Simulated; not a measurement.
Species: Br4+. Configuration: [Ar] 3d10 4s2 4p1 (the NIST ground configuration). All-electron calculation, scalar-relativistic Kohn-Sham, PBE, spin-polarised, spherical densities, finite nucleus; open shells are filled with parallel spins first; Fermi nuclear charge, rms radius 4.1629 fm. Program: a radial shooting solver on a logarithmic mesh with Libxc functionals.

Local quantities along the radius. ELF = 1/(1 + alpha^2) is the electron localisation function; alpha = (tau - tau_W)/tau_unif compares the Pauli kinetic energy density with that of the uniform gas (summed over spins); r v_xc is r times the local exchange-correlation potential of spin up (hartree bohr). tau is taken from the large components.

r (bohr)	ELF	alpha	r v_xc
0.00165	1.000	0.01922	-0.09260
0.00189	1.000	0.01928	-0.09870
0.002165	1.000	0.01945	-0.1059
0.002481	1.000	0.01974	-0.1142
0.002842	1.000	0.02016	-0.1237
0.003256	1.000	0.02074	-0.1345
0.003701	1.000	0.02145	-0.1460
0.00424	1.000	0.02242	-0.1597
0.004858	0.999	0.02364	-0.1750
0.005566	0.999	0.02519	-0.1920
0.006377	0.999	0.02715	-0.2107
0.007306	0.999	0.02963	-0.2312
0.00837	0.999	0.03281	-0.2535
0.009589	0.999	0.03691	-0.2775
0.01099	0.998	0.04229	-0.3030
0.01259	0.998	0.04944	-0.3299
0.01442	0.997	0.05916	-0.3576
0.01652	0.995	0.07264	-0.3858
0.01878	0.992	0.09047	-0.4120
0.02151	0.986	0.1178	-0.4389
0.02465	0.975	0.1586	-0.4637
0.02824	0.953	0.2210	-0.4855
0.03235	0.908	0.3182	-0.5035
0.03706	0.820	0.4692	-0.5172
0.04246	0.674	0.6958	-0.5269
0.04865	0.499	1.003	-0.5333
0.05574	0.360	1.332	-0.5379
0.06386	0.298	1.536	-0.5464
0.07316	0.314	1.480	-0.5743
0.08382	0.404	1.214	-0.6322
0.09603	0.546	0.9114	-0.7070
0.1091	0.673	0.6965	-0.7751
0.125	0.760	0.5626	-0.8339
0.1433	0.790	0.5161	-0.8721
0.1641	0.761	0.5598	-0.8856
0.188	0.652	0.7310	-0.8744
0.2154	0.457	1.090	-0.8450
0.2468	0.290	1.565	-0.8105
0.2828	0.252	1.725	-0.8113
0.324	0.349	1.365	-0.9055
0.3712	0.538	0.9268	-1.020
0.4252	0.693	0.6658	-1.112
0.4872	0.765	0.5542	-1.167
0.5582	0.775	0.5387	-1.174
0.6344	0.736	0.5985	-1.137
0.7268	0.632	0.7635	-1.060
0.8327	0.457	1.089	-0.9625
0.954	0.283	1.590	-0.8712
1.093	0.206	1.965	-0.8066
1.252	0.247	1.745	-0.8015
1.435	0.417	1.181	-0.8354
1.644	0.627	0.7707	-0.8323
1.883	0.732	0.6048	-0.7601
2.157	0.714	0.6323	-0.6399
2.472	0.571	0.8665	-0.5454
2.832	0.316	1.472	-0.5028
3.218	0.109	2.853	-0.4501
3.687	0.021	6.803	-0.3436
4.224	0.003	19.36	-0.2224
4.84	0.000	66.77	-0.1253

On this mesh the ELF has minima near r = 0.064, 0.28, 1.1 bohr, which separate the shells, and maxima near 0.14 (0.79), 0.56 (0.78), 1.9 (0.73).

Self-consistent cycle (total energy in hartree, residual of the potential): 1: -2590.733485, 1e+01; 2: -2598.841559, 6e+00; 3: -2602.079251, 6e-01; 4: -2602.121861, 6e-01; 5: -2602.166073, 1e-01; 6: -2602.167972, 2e-02; 7: -2602.168001, 6e-03; 8: -2602.167998, 3e-05; 9: -2602.167997, 1e-05; 10: -2602.167997, 6e-06; 11: -2602.167997, 8e-06; 12: -2602.167997, 2e-07; 13: -2602.167997, 1e-07; 14: -2602.167997, 5e-09.

Cost: the calculation behind this took 0.16 s on one thread of Arm Neoverse V2. The host was shared, so the time is rough.
